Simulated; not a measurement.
Lr2+, 101 electrons, occupied as [Rn] 5f14 7s1. Calculated with a radial shooting solver on a logarithmic mesh with Libxc functionals: Dirac Kohn-Sham, PBE, spin-unpolarised, spherical densities, point nucleus. Some entries of the table are withheld. Estimate them.

| orbital | occ. | eigenvalue (hartree) | <r> (bohr) | <1/r> (bohr^-1) |
|---|---|---|---|---|
| 1s1/2 | 2 | -5654.408 | 0.01138 | 154.8 |
| 2s1/2 | 2 | -1105.018 | 0.04689 | 40.21 |
| 2p1/2 | 2 | -1068.291 | 0.03730 | 39.97 |
| 2p3/2 | 4 | -816.6932 | 0.04918 | 26.01 |
| 3s1/2 | 2 | (1) | 0.1231 | 14.34 |
| 3p1/2 | 2 | -272.4225 | 0.1149 | 14.19 |
| 3p3/2 | 4 | -212.7434 | 0.1361 | 10.47 |
| 3d3/2 | 4 | -188.2535 | 0.1165 | 10.38 |
| 3d5/2 | 6 | -177.1028 | 0.1225 | 9.734 |
| 4s1/2 | 2 | -78.65548 | 0.2651 | 6.131 |
| 4p1/2 | 2 | (2) | 0.2619 | 6.000 |
| 4p3/2 | 4 | (3) | 0.3018 | 4.732 |
| 4d3/2 | 4 | -43.01786 | 0.2947 | 4.561 |
| 4d5/2 | 6 | -40.16684 | 0.3059 | 4.333 |
| 4f5/2 | 6 | -24.88987 | 0.2873 | 4.103 |
| 4f7/2 | 8 | -24.08411 | 0.2926 | 4.017 |
| 5s1/2 | 2 | -18.85199 | 0.5351 | 2.793 |
| 5p1/2 | 2 | -15.66549 | 0.5499 | (4) |
| 5p3/2 | 4 | -11.30720 | 0.6331 | (5) |
| 5d3/2 | 4 | -6.75817 | 0.6870 | 1.964 |
| 5d5/2 | 6 | -6.12254 | 0.7149 | 1.870 |
| 6s1/2 | 2 | -3.19759 | 1.173 | 1.160 |
| 6p1/2 | 2 | -2.23093 | 1.299 | 1.032 |
| 6p3/2 | 4 | -1.54656 | 1.573 | 0.8200 |
| 5f5/2 | 6 | -1.07880 | 0.9728 | 1.369 |
| 5f7/2 | 8 | -0.98112 | 1.006 | 1.325 |
| 7s1/2 | 1 | -0.67102 | 2.991 | (6) |

Answer. 
(1) 3s1/2 eigenvalue (hartree): -288.9121
(2) 4p1/2 eigenvalue (hartree): -71.02780
(3) 4p3/2 eigenvalue (hartree): -54.61242
(4) 5p1/2 <1/r> (bohr^-1): 2.673
(5) 5p3/2 <1/r> (bohr^-1): 2.182
(6) 7s1/2 <1/r> (bohr^-1): 0.4219

The calculation behind this took 0.24 s on one thread (processor not recorded).
